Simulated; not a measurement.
Reactions of `F[SiH](F)N[SiH3]`.

Calculated with an electronic-structure code (gas phase, PBE0-D4/def2-TZVP geometries, no zero-point term in ΔE). CBS: MP2 limit from def2 TZ/QZ plus the TZ coupled-cluster correction, frozen cores. This one scheme is used for every species, atoms too. For atomizations the MP2-based limit and the directly extrapolated one differ by several kJ/mol either way, and by 10 to 25 for some Ge, Se and Sn compounds, so smaller differences from it don't rank the levels. Functionals use def2-TZVPP. No spin–orbit coupling; open shells (•) take unrestricted orbitals. Spin–orbit coupling would lower the free atoms: a little for F, Si. Elements past krypton have def2 core potentials. Bonds to Br, Ge, In are less sure, by a few kJ/mol each and by 10 to 20 or more in all where they break to atoms, as the def2 sets lack core-valence functions. Scalar relativity is left out up to krypton. Each species was taken in one conformer, which may not be the lowest.

| reaction | r2SCAN-D4 (kJ/mol) | PBE-D4 (kJ/mol) | CCSD(T)/CBS(def2) (kJ/mol) |
| --- | --- | --- | --- |
| `F[SiH](F)N[SiH3]` + H₂ → `F[SiH2]N[SiH3]` + H–F | 146 | 131 | 137 |
| `F[SiH](F)N[SiH3]` → 2 F• + 5 H• + N• + 2 Si• | 3619 | 3628 | 3653 |
| `F[SiH](F)N[SiH3]` → `[NH][SiH](F)F`• + `[SiH3]`• | 458 | 467 | 495 |
| `F[SiH](F)N[SiH3]` + `[OH][GeH3]` → `[SiH3][O][GeH3]` + `N[SiH](F)F` | -48 | -41 | -48 |
| `F[SiH](F)N[SiH3]` + HBr → `F[SiH](Br)N[SiH3]` + H–F | 58 | 47 | 53 |
| `F[SiH](F)N[SiH3]` + `C[Si](O)(O)Br` → `C[Si](O)(Br)O[SiH3]` + `N[SiH](F)F` | -51 | -45 | -52 |
| `F[SiH](F)N[SiH3]` + `CN[SiH2]O` → `CN([SiH2]O)[SiH](F)F` + `N[SiH3]` | 1 | 2 | 1 |
| `F[SiH](F)N[SiH3]` + `[OH][In]([F])[SH]` → `[F][In]([SH])[O][SiH3]` + `N[SiH](F)F` | -44 | -36 | -47 |
| `F[SiH](F)N[SiH3]` + H₂S → `F[SiH](F)S` + `N[SiH3]` | 21 | 15 | 27 |
| `F[SiH](F)N[SiH3]` → `F[Si]F` + `N[SiH3]` | 243 | 211 | 232 |

Largest T1 diagnostic: 0.016, for `[OH][In]([F])[SH]`.

Wall-clock times of runs on species here (2 to 14 atoms): PBE-D4/def2-TZVPP single point (21 runs), 0.1 to 17 s each on 2 to 4 threads, plus one NVIDIA H100 GPU for 2 of the runs; PBE0-D4/def2-TZVP vibrational analysis (16 runs), 0.15 s to 4.4 min each on 2 to 4 threads, plus one NVIDIA H100 GPU for 2 of the runs. They ran on various AMD EPYC, Arm Neoverse and Intel Xeon processors (where recorded). Some hosts and some GPUs were shared, so the times are rough. The program was a development build.
